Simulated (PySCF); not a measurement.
Match the calculated data to a structure.

All candidates are C5H6NOP.

- Dipole: 0.89 D [wB97X-D/def2-SVPD]
- NMR, other nuclei: isotropic shieldings of nuclei other than C and H, by class: -40 (1 N), 195 (1 O), 39 (1 P) ppm [GIAO PBE0/pcSseg-1]
- 1H NMR: chemical shifts (computed TMS as zero) by class: 9.01 (1 H), 8.47 (1 H), 8.18 (1 H), 4.10 (3 H) ppm [GIAO PBE0/pcSseg-1]
- 13C NMR: chemical shifts (computed TMS as zero) by class: 171.0 (1 C), 157.6 (1 C), 143.9 (1 C), 143.5 (1 C), 55.6 (1 C) ppm [GIAO PBE0/pcSseg-1]
- Polarisability: 92.9 au [wB97X-D/def2-SVPD]
- Triplet: lowest triplet excitation (Tamm–Dancoff): 3.54 eV [TDA wB97X-D/def2-SVPD]
- Rotational structure: rotational constants A, B, C: 4.153, 1.283, 0.986 GHz [GFN2-xTB]
- UV, first state: lowest singlet excitation: 4.50 eV (275 nm, f = 0.047) [TDDFT wB97X-D/def2-SVPD]

Gas-phase values; electronic properties from PySCF, density fitting. Levels stand in brackets. Isolated species at its GFN2-xTB geometry (one conformer only). NMR classes are plain means over equivalent atoms (diastereotopic ones count apart unless rotation or inversion swaps them), as if these changed places fast.

Question: Which candidate is it?
A. `COc1cnccp1`
B. `COc1ccncp1`
C. `COc1cpccn1`

Answer: C. It is `COc1cpccn1`. Numbering: `[CH3:1][O:2][c:3]1[cH:4][p:5][cH:6][cH:7][n:8]1`. 5 carbons fall into 5 classes; from least to most shielded: aromatic carbon bearing oxygen [C3] (171.0 ppm), aromatic CH next to a ring nitrogen [C7] (157.6 ppm), aromatic CH carbon [C4] (143.9 ppm), aromatic CH carbon [C6] (143.5 ppm), methoxy carbon [C1] (55.6 ppm). Hydrogen classes from least to most shielded: 1 H on an aromatic CH next to a ring nitrogen, C7 (9.01 ppm), 1 H on an aromatic CH carbon, C4 (8.47 ppm), 1 H on an aromatic CH carbon, C6 (8.18 ppm), 3 H on a methoxy carbon, C1 (4.10 ppm). The other shieldings belong to: -40 ppm, pyridine-type nitrogen [N8]; 195 ppm, aryl ether oxygen [O2]; 39 ppm, phosphorus bonded to 2 C [P5]. The optimised geometry has point group Cs and is an asymmetric top.

The others, at the same levels:
- `COc1ccncp1` fails: its computed 13C shifts are 211.7 (1 C), 188.5 (1 C), 154.7 (1 C), 117.4 (1 C), 58.9 (1 C) ppm, 1H shifts are 10.50 (1 H), 9.11 (1 H), 7.19 (1 H), 4.18 (3 H) ppm and rotational constant A is 3.658 GHz (against 4.153 GHz).
- `COc1cnccp1` fails: its computed 13C shifts are 198.0 (1 C), 151.1 (1 C), 150.2 (1 C), 147.5 (1 C), 59.9 (1 C) ppm, 1H shifts are 9.08 (1 H), 9.07 (1 H), 8.66 (1 H), 4.17 (3 H) ppm and lowest singlet excitation is 4.23 eV (293 nm, f = 0.008) (against 4.50 eV).

Each candidate is one conformer, not necessarily the lowest. The conformers computed, where there is a choice (atom-mapped SMILES and torsion angles):
- `[CH3:1][O:2][c:3]1[cH:4][p:5][cH:6][cH:7][n:8]1`: C1–O2–C3–C4 180°
- `[CH3:1][O:2][c:3]1[cH:4][cH:5][n:6][cH:7][p:8]1`: C1–O2–C3–C4 180°
- `[CH3:1][O:2][c:3]1[cH:4][n:5][cH:6][cH:7][p:8]1`: C1–O2–C3–C4 180°

Timing: 6 timed runs behind this (inputs of 14 atoms) needed 23 s to 1.9 min of wall time each (median 66 s), on one thread of Arm Neoverse V1 (where recorded). For example: PBE0/pcSseg-1 NMR shielding (3 runs), 23 to 31 s each; TDDFT wB97X-D/def2-SVPD (2 runs), 1.7 to 1.9 min each. This isn't a like-for-like benchmark. Some hosts were shared with other jobs, which can slow a run.
